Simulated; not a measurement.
# Molecular dynamics of FH₇N₂Si

input.yaml

```yaml
crystal:
  periodic: [false, false, false]
  atoms:
    - { symbol: Si, position_ang: [-0.099704, -0.645665, 0.234685] }
    - { symbol: "N", position_ang: [1.158319, 0.248178, -0.82206] }
    - { symbol: H, position_ang: [-0.488738, -1.794583, -0.655742] }
    - { symbol: H, position_ang: [0.645917, -1.28162, 1.344648] }
    - { symbol: "N", position_ang: [-1.596513, 0.175065, 0.329312] }
    - { symbol: H, position_ang: [1.095948, 1.072023, 0.087419] }
    - { symbol: F, position_ang: [0.57454, 1.211787, 1.161268] }
    - { symbol: H, position_ang: [2.057892, -0.219588, -0.922891] }
    - { symbol: H, position_ang: [0.816296, 0.524971, -1.740475] }
    - { symbol: H, position_ang: [-1.703184, 0.977384, 0.933722] }
    - { symbol: H, position_ang: [-2.46077, -0.268053, 0.050212] }
basis:
  gaussian: { orbitals: "6-31G*" }
hamiltonian:
  xc: b3lyp
md:
  timestep: 0.5
  n_steps: 200
  ensemble: nve
  temperature: 300.0
  initial_velocities: maxwell_boltzmann
  seed: 2451
```

Command:

```bash
$ dft run input.yaml --threads 2 --pin off --max-ram 3072MiB --backend cpu --events-out ev --progress --plain --runs-dir out
```

It starts at the highest image of a converged band. Of that band: Beside the main top the profile has a ripple of under 15 meV (maxima at images 2, 6), which may be a very shallow well or noise. A vibrational analysis at the climbing image gives one clearly imaginary mode, 632i cm⁻¹: a first-order saddle point.

Output, in part (one step line in 4, the closing report, with atoms numbered from 0):

```
md step     0: t =     0.00 fs  T =   300.0 K  F+E_penalty+E_count = -13689.49541488 eV  E_kin = 0.349002 eV  conserved = -13689.14641288 eV  (23 SCF iters)
md step     4: t =     2.00 fs  T =   194.9 K  F+E_penalty+E_count = -13689.37047287 eV  E_kin = 0.226771 eV  conserved = -13689.14370232 eV  (27 SCF iters)
md step     8: t =     4.00 fs  T =   191.6 K  F+E_penalty+E_count = -13689.36846535 eV  E_kin = 0.222928 eV  conserved = -13689.14553723 eV  (27 SCF iters)
md step    12: t =     6.00 fs  T =   136.0 K  F+E_penalty+E_count = -13689.30231848 eV  E_kin = 0.158169 eV  conserved = -13689.14414977 eV  (27 SCF iters)
md step    16: t =     8.00 fs  T =   161.6 K  F+E_penalty+E_count = -13689.33271029 eV  E_kin = 0.187987 eV  conserved = -13689.14472343 eV  (27 SCF iters)
md step    20: t =    10.00 fs  T =   179.9 K  F+E_penalty+E_count = -13689.35498598 eV  E_kin = 0.209262 eV  conserved = -13689.14572402 eV  (26 SCF iters)
md step    24: t =    12.00 fs  T =   108.3 K  F+E_penalty+E_count = -13689.26954046 eV  E_kin = 0.126005 eV  conserved = -13689.14353550 eV  (26 SCF iters)
md step    28: t =    14.00 fs  T =   193.0 K  F+E_penalty+E_count = -13689.37046066 eV  E_kin = 0.224561 eV  conserved = -13689.14589928 eV  (25 SCF iters)
md step    32: t =    16.00 fs  T =   155.3 K  F+E_penalty+E_count = -13689.32476715 eV  E_kin = 0.180681 eV  conserved = -13689.14408658 eV  (23 SCF iters)
md step    36: t =    18.00 fs  T =   196.9 K  F+E_penalty+E_count = -13689.37419567 eV  E_kin = 0.229071 eV  conserved = -13689.14512491 eV  (25 SCF iters)
md step    40: t =    20.00 fs  T =   194.6 K  F+E_penalty+E_count = -13689.37107614 eV  E_kin = 0.226428 eV  conserved = -13689.14464846 eV  (26 SCF iters)
md step    44: t =    22.00 fs  T =   229.0 K  F+E_penalty+E_count = -13689.41107285 eV  E_kin = 0.266383 eV  conserved = -13689.14468994 eV  (26 SCF iters)
md step    48: t =    24.00 fs  T =   272.4 K  F+E_penalty+E_count = -13689.46253968 eV  E_kin = 0.316936 eV  conserved = -13689.14560402 eV  (26 SCF iters)
md step    52: t =    26.00 fs  T =   201.6 K  F+E_penalty+E_count = -13689.37817927 eV  E_kin = 0.234491 eV  conserved = -13689.14368781 eV  (24 SCF iters)
md step    56: t =    28.00 fs  T =   280.8 K  F+E_penalty+E_count = -13689.47216063 eV  E_kin = 0.326636 eV  conserved = -13689.14552436 eV  (26 SCF iters)
md step    60: t =    30.00 fs  T =   284.5 K  F+E_penalty+E_count = -13689.47535564 eV  E_kin = 0.331004 eV  conserved = -13689.14435133 eV  (25 SCF iters)
md step    64: t =    32.00 fs  T =   325.7 K  F+E_penalty+E_count = -13689.52438445 eV  E_kin = 0.378932 eV  conserved = -13689.14545282 eV  (26 SCF iters)
md step    68: t =    34.00 fs  T =   301.0 K  F+E_penalty+E_count = -13689.49463735 eV  E_kin = 0.350154 eV  conserved = -13689.14448349 eV  (26 SCF iters)
md step    72: t =    36.00 fs  T =   317.5 K  F+E_penalty+E_count = -13689.51364207 eV  E_kin = 0.369413 eV  conserved = -13689.14422922 eV  (25 SCF iters)
md step    76: t =    38.00 fs  T =   408.9 K  F+E_penalty+E_count = -13689.62147667 eV  E_kin = 0.475699 eV  conserved = -13689.14577786 eV  (25 SCF iters)
md step    80: t =    40.00 fs  T =   383.7 K  F+E_penalty+E_count = -13689.59049929 eV  E_kin = 0.446373 eV  conserved = -13689.14412652 eV  (25 SCF iters)
md step    84: t =    42.00 fs  T =   418.7 K  F+E_penalty+E_count = -13689.63256837 eV  E_kin = 0.487039 eV  conserved = -13689.14552932 eV  (25 SCF iters)
md step    88: t =    44.00 fs  T =   390.0 K  F+E_penalty+E_count = -13689.59777497 eV  E_kin = 0.453701 eV  conserved = -13689.14407353 eV  (27 SCF iters)
md step    92: t =    46.00 fs  T =   458.0 K  F+E_penalty+E_count = -13689.67802575 eV  E_kin = 0.532767 eV  conserved = -13689.14525903 eV  (25 SCF iters)
md step    96: t =    48.00 fs  T =   461.2 K  F+E_penalty+E_count = -13689.68151621 eV  E_kin = 0.536507 eV  conserved = -13689.14500894 eV  (25 SCF iters)
md step   100: t =    50.00 fs  T =   448.9 K  F+E_penalty+E_count = -13689.66654132 eV  E_kin = 0.522240 eV  conserved = -13689.14430131 eV  (26 SCF iters)
md step   104: t =    52.00 fs  T =   503.3 K  F+E_penalty+E_count = -13689.73105217 eV  E_kin = 0.585506 eV  conserved = -13689.14554603 eV  (26 SCF iters)
md step   108: t =    54.00 fs  T =   464.8 K  F+E_penalty+E_count = -13689.68491100 eV  E_kin = 0.540697 eV  conserved = -13689.14421363 eV  (26 SCF iters)
md step   112: t =    56.00 fs  T =   492.8 K  F+E_penalty+E_count = -13689.71864347 eV  E_kin = 0.573240 eV  conserved = -13689.14540378 eV  (25 SCF iters)
md step   116: t =    58.00 fs  T =   462.4 K  F+E_penalty+E_count = -13689.68215662 eV  E_kin = 0.537921 eV  conserved = -13689.14423549 eV  (25 SCF iters)
md step   120: t =    60.00 fs  T =   516.1 K  F+E_penalty+E_count = -13689.74568834 eV  E_kin = 0.600393 eV  conserved = -13689.14529559 eV  (26 SCF iters)
md step   124: t =    62.00 fs  T =   512.2 K  F+E_penalty+E_count = -13689.74103261 eV  E_kin = 0.595904 eV  conserved = -13689.14512856 eV  (25 SCF iters)
md step   128: t =    64.00 fs  T =   454.0 K  F+E_penalty+E_count = -13689.67233658 eV  E_kin = 0.528155 eV  conserved = -13689.14418147 eV  (27 SCF iters)
md step   132: t =    66.00 fs  T =   483.2 K  F+E_penalty+E_count = -13689.70745452 eV  E_kin = 0.562136 eV  conserved = -13689.14531864 eV  (27 SCF iters)
md step   136: t =    68.00 fs  T =   461.4 K  F+E_penalty+E_count = -13689.68124591 eV  E_kin = 0.536804 eV  conserved = -13689.14444171 eV  (24 SCF iters)
md step   140: t =    70.00 fs  T =   479.3 K  F+E_penalty+E_count = -13689.70315798 eV  E_kin = 0.557596 eV  conserved = -13689.14556205 eV  (27 SCF iters)
md step   144: t =    72.00 fs  T =   412.7 K  F+E_penalty+E_count = -13689.62458890 eV  E_kin = 0.480143 eV  conserved = -13689.14444625 eV  (27 SCF iters)
md step   148: t =    74.00 fs  T =   393.9 K  F+E_penalty+E_count = -13689.60276501 eV  E_kin = 0.458205 eV  conserved = -13689.14456034 eV  (27 SCF iters)
md step   152: t =    76.00 fs  T =   420.7 K  F+E_penalty+E_count = -13689.63482714 eV  E_kin = 0.489368 eV  conserved = -13689.14545867 eV  (26 SCF iters)
md step   156: t =    78.00 fs  T =   371.7 K  F+E_penalty+E_count = -13689.57658383 eV  E_kin = 0.432372 eV  conserved = -13689.14421181 eV  (27 SCF iters)
md step   160: t =    80.00 fs  T =   395.7 K  F+E_penalty+E_count = -13689.60559830 eV  E_kin = 0.460377 eV  conserved = -13689.14522142 eV  (25 SCF iters)
md step   164: t =    82.00 fs  T =   392.1 K  F+E_penalty+E_count = -13689.60067478 eV  E_kin = 0.456165 eV  conserved = -13689.14450936 eV  (26 SCF iters)
md step   168: t =    84.00 fs  T =   421.3 K  F+E_penalty+E_count = -13689.63510593 eV  E_kin = 0.490123 eV  conserved = -13689.14498284 eV  (27 SCF iters)
md step   172: t =    86.00 fs  T =   419.1 K  F+E_penalty+E_count = -13689.63277794 eV  E_kin = 0.487599 eV  conserved = -13689.14517936 eV  (25 SCF iters)
md step   176: t =    88.00 fs  T =   390.9 K  F+E_penalty+E_count = -13689.59887718 eV  E_kin = 0.454713 eV  conserved = -13689.14416444 eV  (26 SCF iters)
md step   180: t =    90.00 fs  T =   444.9 K  F+E_penalty+E_count = -13689.66311194 eV  E_kin = 0.517540 eV  conserved = -13689.14557207 eV  (25 SCF iters)
md step   184: t =    92.00 fs  T =   409.2 K  F+E_penalty+E_count = -13689.62057317 eV  E_kin = 0.476054 eV  conserved = -13689.14451912 eV  (25 SCF iters)
md step   188: t =    94.00 fs  T =   410.8 K  F+E_penalty+E_count = -13689.62282737 eV  E_kin = 0.477919 eV  conserved = -13689.14490802 eV  (25 SCF iters)
md step   192: t =    96.00 fs  T =   405.4 K  F+E_penalty+E_count = -13689.61649037 eV  E_kin = 0.471675 eV  conserved = -13689.14481559 eV  (25 SCF iters)
md step   196: t =    98.00 fs  T =   417.0 K  F+E_penalty+E_count = -13689.62987711 eV  E_kin = 0.485168 eV  conserved = -13689.14470889 eV  (28 SCF iters)
md step   200: t =   100.00 fs  T =   434.8 K  F+E_penalty+E_count = -13689.65122559 eV  E_kin = 0.505810 eV  conserved = -13689.14541512 eV  (27 SCF iters)
Total energy: -13689.65143904 eV, -503.0854112057 hartree
Atom 0 at    -0.254933    -1.082148    -0.144064 Å, force    -0.063575     1.007191    -0.355691 eV/Å
Atom 1 at     1.013856     0.073559    -0.581813 Å, force    -0.233156     0.364700    -0.172781 eV/Å
Atom 2 at    -0.791100    -1.901239    -1.251399 Å, force    -0.095879    -0.177450    -0.140340 eV/Å
Atom 3 at     0.278474    -1.992298     0.864813 Å, force     0.365560    -0.328659     0.377141 eV/Å
Atom 4 at    -1.473657     0.061198     0.304053 Å, force    -0.560708     0.045967     0.963402 eV/Å
Atom 5 at     0.993249     1.414726     0.863126 Å, force     0.242390     0.062708     0.043262 eV/Å
Atom 6 at     0.845148     2.098343     1.520997 Å, force    -0.203555    -0.467222    -0.321208 eV/Å
Atom 7 at     1.898458    -0.300618    -0.927602 Å, force    -0.119204     0.284441     0.044317 eV/Å
Atom 8 at     0.635799     0.793422    -1.227091 Å, force     0.485261    -0.670373     0.283511 eV/Å
Atom 9 at    -1.147395     0.804254     0.961581 Å, force    -0.465884    -0.775951    -0.567439 eV/Å
Atom 10 at    -2.379190    -0.347101     0.598717 Å, force     0.648750     0.654647    -0.154175 eV/Å
Dipole moment:    -0.011793    -0.427694    -0.353328 e Å
```

The run went to its last step. The conserved energy stayed within 0.28 meV per atom of its start (net change 0.091 meV per atom), so the integration is sound. The kinetic energy rose, since the run started high on the potential surface and went downhill. It ends in pieces (FH + H6N2Si), so much of that is their flight and rotation, not heat. A run of 0.1 ps of so small a system gives no equilibrium averages. The orbitals stay closed-shell, which can raise the energy where a bond breaks towards radicals; this wasn't checked here.

Between its relaxed ends the band would form Si1–F7, N2–H6 and break Si1–N2, H6–F7. These pairs go: Si1–F7 2.18 → 3.75 Å, N2–H6 1.23 → 1.97 Å, Si1–N2 1.87 → 1.77 Å, H6–F7 1.20 → 0.96 Å. In the last frame they stand as before the step (other bonds may differ from the relaxed reactants and products). It ends as FH + H6N2Si. Pairs count as bonded within 1.25 times the sum of covalent radii (0.12 Å more for H–H).

Last frame:

```xyz
11
Properties=species:S:1:pos:R:3
Si -0.255 -1.082 -0.144
N 1.014 0.074 -0.582
H -0.791 -1.901 -1.251
H 0.279 -1.992 0.865
N -1.474 0.061 0.304
H 0.993 1.415 0.863
F 0.845 2.098 1.521
H 1.899 -0.301 -0.928
H 0.636 0.793 -1.227
H -1.147 0.804 0.962
H -2.379 -0.347 0.599
```

The run took 4.5 min on 2 threads of Arm Neoverse V2, on a shared host, peak memory 0.15 GiB.
